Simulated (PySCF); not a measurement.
C₅H₁₃N₂ (SMILES C[N]CCN(C)C), doublet, at a GFN2-xTB geometry; HF/6-31G (PySCF).

Here is a job for PySCF.
```python
from pyscf import gto, scf

mol = gto.Mole()
mol.atom = '''
    C     2.923986   -0.432387   -0.890644
    N     2.274632    0.237959    0.165091
    C     0.980676    0.699198   -0.081523
    C    -0.090387   -0.392709    0.286009
    N    -1.412568    0.116310    0.058865
    C    -2.002841    0.749954    1.213438
    C    -2.315195   -0.778660   -0.625453
    H     2.505512   -0.225021   -1.888124
    H     3.984255   -0.165862   -0.870972
    H     2.878746   -1.518045   -0.718814
    H     0.790880    1.561198    0.565170
    H     0.794904    0.975210   -1.134005
    H     0.094657   -1.258077   -0.352629
    H     0.080197   -0.684162    1.329275
    H    -2.907972    1.275635    0.911032
    H    -1.301590    1.474161    1.623057
    H    -2.262832    0.029071    2.003793
    H    -2.592917   -1.653505   -0.017601
    H    -1.851188   -1.127182   -1.546671
    H    -3.224534   -0.235680   -0.882171
'''
mol.basis = '6-31g'
mol.charge = 0
mol.spin = 1
mol.verbose = 4
mol.build()

mf = scf.UHF(mol)
mf.init_guess = 'mod_huckel'
mf.kernel()
mf.analyze()
```

Task: What does PySCF print? Leave out banner, timings and long lists.

Result: 
```
PySCF version 2.14.0

[INPUT] verbose = 4
[INPUT] num. atoms = 20
[INPUT] num. electrons = 57
[INPUT] charge = 0
[INPUT] spin (= nelec alpha-beta = 2S) = 1
[INPUT] symmetry False subgroup None
[INPUT] Mole.unit = angstrom
[INPUT] Symbol           X                Y                Z      unit          X                Y                Z       unit  Magmom
[...]
nuclear repulsion = 320.320470696244
number of shells = 61
number of NR pGTOs = 206
number of NR cGTOs = 89
basis = 6-31g
ecp = {}

******** <class 'pyscf.scf.uhf.UHF'> ********
method = UHF
initial guess = mod_huckel
damping factor = 0
level_shift factor = 0
DIIS = <class 'pyscf.scf.diis.CDIIS'>
diis_start_cycle = 1
diis_space = 8
diis_damp = 0
SCF conv_tol = 1e-09
SCF conv_tol_grad = None
SCF max_cycles = 50
direct_scf = True
direct_scf_tol = 1e-13
number electrons alpha = 29  beta = 28
Set gradient conv threshold to 3.16228e-05
Initial guess from on-the-fly Huckel, doi:10.1021/acs.jctc.8b01089,
employing the updated GWH rule from doi:10.1021/ja00480a005.
Spherically averaged atomic HF for {'N', 'C', 'H'}

******** <class 'pyscf.scf.atom_hf.AtomSphAverageRHF'> ********
method = AtomSphAverageRHF
initial guess = minao
damping factor = 0
level_shift factor = 0
DIIS = <class 'pyscf.scf.diis.CDIIS'>
diis_start_cycle = 1
diis_space = 8
diis_damp = 0
SCF conv_tol = 1e-09
SCF conv_tol_grad = None
SCF max_cycles = 50
direct_scf = True
direct_scf_tol = 1e-13
atom = C
Set gradient conv threshold to 3.16228e-05
Initial guess from minao.
init E= -37.2760277011609
cycle= 1 E= -37.3124925813144  delta_E= -0.0365  |g|=    0  |ddm|= 0.352
cycle= 2 E= -37.3151528640331  delta_E= -0.00266  |g|=    0  |ddm|= 0.13
cycle= 3 E= -37.3153722895858  delta_E= -0.000219  |g|=    0  |ddm|= 0.0234
cycle= 4 E= -37.3153754157194  delta_E= -3.13e-06  |g|=    0  |ddm|= 0.00545
cycle= 5 E= -37.3153754158137  delta_E= -9.42e-11  |g|=    0  |ddm|= 1.35e-05
Extra cycle  E= -37.3153754158138  delta_E= -1.28e-13  |g|=    0  |ddm|= 1.01e-06
Atomic HF for atom  C  converged. SCF energy = -37.3153754158138

******** <class 'pyscf.scf.atom_hf.AtomSphAverageRHF'> ********
method = AtomSphAverageRHF
initial guess = minao
damping factor = 0
level_shift factor = 0
DIIS = <class 'pyscf.scf.diis.CDIIS'>
diis_start_cycle = 1
diis_space = 8
diis_damp = 0
SCF conv_tol = 1e-09
SCF conv_tol_grad = None
SCF max_cycles = 50
direct_scf = True
direct_scf_tol = 1e-13
atom = N
Set gradient conv threshold to 3.16228e-05
Initial guess from minao.
init E= -53.774201264813
cycle= 1 E= -53.8174843595557  delta_E= -0.0433  |g|=    0  |ddm|= 0.389
cycle= 2 E= -53.8224575190581  delta_E= -0.00497  |g|=    0  |ddm|= 0.166
cycle= 3 E= -53.8231985450595  delta_E= -0.000741  |g|=    0  |ddm|= 0.0409
cycle= 4 E= -53.8232061254268  delta_E= -7.58e-06  |g|=    0  |ddm|= 0.00674
cycle= 5 E= -53.8232061254671  delta_E= -4.02e-11  |g|=    0  |ddm|= 1.85e-05
Extra cycle  E= -53.8232061254683  delta_E= -1.29e-12  |g|=    0  |ddm|= 2.74e-06
Atomic HF for atom  N  converged. SCF energy = -53.8232061254683

******** 1 electron system ********
Atomic HF for atom  H  converged. SCF energy = -0.49823291072907

init E= -302.211518999356
cycle= 1 E= -304.897434754523  delta_E= -2.69  |g|= 1.15  |ddm|= 3.11
cycle= 2 E= -305.357797175134  delta_E= -0.46  |g|= 0.623  |ddm|= 1.77
cycle= 3 E= -305.567289548862  delta_E= -0.209  |g|= 0.111  |ddm|= 0.678
cycle= 4 E= -305.579273865716  delta_E= -0.012  |g|= 0.0478  |ddm|= 0.199
cycle= 5 E= -305.583907671076  delta_E= -0.00463  |g|= 0.0241  |ddm|= 0.115
cycle= 6 E= -305.585887264416  delta_E= -0.00198  |g|= 0.0161  |ddm|= 0.0805
cycle= 7 E= -305.586817985846  delta_E= -0.000931  |g|= 0.0123  |ddm|= 0.0469
cycle= 8 E= -305.588008739136  delta_E= -0.00119  |g|= 0.00777  |ddm|= 0.0799
cycle= 9 E= -305.588640665195  delta_E= -0.000632  |g|= 0.00391  |ddm|= 0.0775
cycle= 10 E= -305.588765952403  delta_E= -0.000125  |g|= 0.00141  |ddm|= 0.0395
[...]
converged SCF energy = -305.588776656982  <S^2> = 0.76241942  2S+1 = 2.0123811
Total Energy =                        -305.588776656982020
[...]
spin_pop of  4 N 2px       0.00140
spin_pop of  4 N 2py      -0.00137
spin_pop of  4 N 2pz      -0.00012
spin_pop of  4 N 3px       0.00015
spin_pop of  4 N 3py       0.00006
spin_pop of  4 N 3pz       0.00006
spin_pop of  5 C 1s       -0.00000
spin_pop of  5 C 2s        0.00009
spin_pop of  5 C 3s       -0.00000
spin_pop of  5 C 2px       0.00012
spin_pop of  5 C 2py       0.00003
spin_pop of  5 C 2pz      -0.00006
spin_pop of  5 C 3px       0.00000
spin_pop of  5 C 3py       0.00001
spin_pop of  5 C 3pz       0.00004
spin_pop of  6 C 1s       -0.00000
spin_pop of  6 C 2s        0.00057
spin_pop of  6 C 3s        0.00000
spin_pop of  6 C 2px       0.00057
spin_pop of  6 C 2py       0.00045
spin_pop of  6 C 2pz       0.00068
spin_pop of  6 C 3px       0.00002
spin_pop of  6 C 3py      -0.00000
spin_pop of  6 C 3pz       0.00000
spin_pop of  7 H 1s        0.00742
spin_pop of  7 H 2s       -0.00014
spin_pop of  8 H 1s        0.03029
spin_pop of  8 H 2s        0.00003
spin_pop of  9 H 1s        0.06163
spin_pop of  9 H 2s        0.00003
spin_pop of  10 H 1s        0.02254
spin_pop of  10 H 2s       -0.00001
spin_pop of  11 H 1s        0.01746
spin_pop of  11 H 2s       -0.00007
spin_pop of  12 H 1s       -0.00625
spin_pop of  12 H 2s        0.00013
spin_pop of  13 H 1s       -0.00517
spin_pop of  13 H 2s        0.00018
spin_pop of  14 H 1s       -0.00008
spin_pop of  14 H 2s        0.00000
spin_pop of  15 H 1s       -0.00010
spin_pop of  15 H 2s        0.00001
spin_pop of  16 H 1s        0.00033
spin_pop of  16 H 2s        0.00001
spin_pop of  17 H 1s       -0.00005
spin_pop of  17 H 2s        0.00002
spin_pop of  18 H 1s       -0.00007
spin_pop of  18 H 2s        0.00000
spin_pop of  19 H 1s        0.00029
spin_pop of  19 H 2s        0.00000
 ** Mulliken Spin Density (per atom)  **
spin density of  0 C =     -0.10717
spin density of  1 N =      1.00406
spin density of  2 C =     -0.11642
spin density of  3 C =      0.08709
spin density of  4 N =      0.00149
spin density of  5 C =      0.00023
spin density of  6 C =      0.00229
spin density of  7 H =      0.00728
spin density of  8 H =      0.03032
spin density of  9 H =      0.06166
spin density of  10 H =      0.02253
spin density of  11 H =      0.01739
spin density of  12 H =     -0.00613
spin density of  13 H =     -0.00499
spin density of  14 H =     -0.00008
spin density of  15 H =     -0.00009
spin density of  16 H =      0.00034
spin density of  17 H =     -0.00003
spin density of  18 H =     -0.00006
spin density of  19 H =      0.00029
 ** Mulliken pop alpha/beta on meta-lowdin orthogonal AOs **
 ** Mulliken pop       alpha | beta **
In total            29.00000 | 28.00000
 ** Mulliken atomic charges   ( Nelec_alpha | Nelec_beta ) **
charge of  0C =     -0.21074  (     3.05179      3.15896 )
charge of  1N =     -0.20910  (     4.10658      3.10252 )
charge of  2C =     -0.09209  (     2.98784      3.10426 )
charge of  3C =     -0.07034  (     3.07871      2.99162 )
charge of  4N =     -0.25152  (     3.62651      3.62501 )
charge of  5C =     -0.18703  (     3.09363      3.09340 )
charge of  6C =     -0.18405  (     3.09317      3.09088 )
charge of  7H =      0.07705  (     0.46512      0.45784 )
charge of  8H =      0.11790  (     0.45621      0.42589 )
charge of  9H =      0.11095  (     0.47536      0.41369 )
charge of  10H =      0.10316  (     0.45968      0.43715 )
charge of  11H =      0.07709  (     0.47015      0.45276 )
charge of  12H =      0.08970  (     0.45209      0.45821 )
charge of  13H =      0.08378  (     0.45562      0.46060 )
charge of  14H =      0.10212  (     0.44890      0.44898 )
charge of  15H =      0.10319  (     0.44836      0.44845 )
charge of  16H =      0.06874  (     0.46580      0.46546 )
charge of  17H =      0.06783  (     0.46607      0.46610 )
charge of  18H =      0.10093  (     0.44950      0.44957 )
charge of  19H =      0.10243  (     0.44893      0.44864 )
Dipole moment(X, Y, Z, Debye): -1.24478, -1.07925, -1.01206
```
